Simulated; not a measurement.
Reactions of CH5FOSeSi (`F[SiH2]OC[SeH]`).

Computed with an electronic-structure code on PBE0-D4/def2-TZVP structures; ΔE is electronic, products minus reactants. CCSD(T)/CBS is the MP2 limit (def2-TZVPP, def2-QZVPP) plus CCSD(T) − MP2 in def2-TZVPP, frozen cores. This one scheme is used for every species. Functionals use def2-TZVPP. B3LYP here is the variant with VWN-RPA as its local correlation; programs differ in this. Elements past krypton have def2 core potentials. For Se, Te outer-core shells are correlated without core-valence functions, which leaves a few kJ/mol of doubt a bond. Scalar relativity is left out up to krypton. Each species was taken in one conformer, which may not be the lowest. Close contacts that the SMILES don't draw, and that count in the energies: Se···Al 2.70 Å in `[AlH2][CH2][SiH2][SeH]`.

```tsv
reaction	MP2/CBS(def2) (kJ/mol)	B3LYP-D4 (kJ/mol)
`F[SiH2]OC[SeH]` + CH₃OH → `CO[SiH2]F` + `OC[SeH]`	-2	-3
`F[SiH2]OC[SeH]` + `C=C[SiH3]` → `C=C([SiH3])[SeH]` + `CO[SiH2]F`	-13	-7
`F[SiH2]OC[SeH]` + `ClBCl` → `ClB(Cl)[SeH]` + `CO[SiH2]F`	-108	-97
`F[SiH2]OC[SeH]` + `CN[SiH2]O` → `CN([SiH2]O)[SiH2]F` + `OC[SeH]`	30	33
`F[SiH2]OC[SeH]` + `CC` → `CC[SeH]` + `CO[SiH2]F`	3	8
`F[SiH2]OC[SeH]` + `NBF` → `NB(F)[SeH]` + `CO[SiH2]F`	-88	-82
`F[SiH2]OC[SeH]` + `[AlH2][CH2][SiH3]` → `[AlH2][CH2][SiH2][SeH]` + `CO[SiH2]F`	-149	-133
`F[SiH2]OC[SeH]` + H₂Se → `F[SiH2][SeH]` + `OC[SeH]`	42	48
`F[SiH2]OC[SeH]` + H₂Te → `F[SiH2][TeH]` + `OC[SeH]`	46	54
`F[SiH2]OC[SeH]` + `C=N` → `C=N[SiH2]F` + `OC[SeH]`	59	56
```

(1) Give the CCSD(T)/CBS values in the same order. (Estimate.)

Largest T1 diagnostic: 0.013, for `C=N[SiH2]F`.

Results:

(1) Computed: -3, -8, -102, 30, 3, -87, -143, 44, 50, 60 kJ/mol.

Wall times of runs on species here (3 to 14 atoms): PBE0-D4/def2-TZVPP single point (22 runs), 0.25 to 6.5 s each on 2 to 4 threads, plus one NVIDIA H100 GPU for one of the runs; PBE0-D4/def2-TZVP vibrational analysis (21 runs), 1.5 s to 3.2 min each on 2 to 4 threads, plus one NVIDIA H100 GPU for one of the runs. They ran on various AMD EPYC, Arm Neoverse and Intel Xeon processors (where recorded). Some hosts and some GPUs were shared, so the times are rough. The program was a development build.
